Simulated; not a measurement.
Question: Excited configurations of Md I: one electron is placed in a higher orbital outside [Rn] 5f13 7s1. The ground configuration is [Rn] 5f13 7s2. All-electron calculation, scalar-relativistic Kohn-Sham, BLYP, spin-polarised, spherical densities, finite nucleus; open shells are filled with parallel spins first (spin-orbit coupling, left out, can overturn this in heavy ions); Fermi nuclear charge, rms radius 5.89 fm (estimated from 0.836 A^(1/3) + 0.57 fm). Program: a radial shooting solver on a logarithmic mesh with Libxc functionals. Excitation = E - E(ground); binding = E(ion) - E, where the ion is the core of charge +1; n* = 1/sqrt(2 binding) in atomic units, and the quantum defect is n - n*.

outer orbital  excitation (eV)  binding (eV)     n*  quantum defect  eigenvalue (eV)  <r> (bohr)
7p                       3.189         3.461  1.983           5.017           -1.681       5.668
7d                       5.273         1.377  3.143           3.857           -0.655       12.29

Estimate the row for 6d.

Answer: excitation (eV) 3.350; binding (eV) 3.300; n* 2.030; quantum defect 3.970; eigenvalue (eV) -0.751; <r> (bohr) 4.280. The Delta-SCF ionisation energy is 6.650 eV (NIST Atomic Spectra Database: 6.6 eV, semi-empirical). Self-interaction in the functional shifts the binding energies and quantum defects, so they are the method's values and not measured ones. Open shells are spherical and high-spin; term and fine-structure splittings are not resolved. Spin-orbit splitting is averaged out at the scalar-relativistic level.

Run times: 5 timed runs behind this took 0.39 to 0.71 s of wall time each (median 0.42 s), on one thread (processor not recorded).
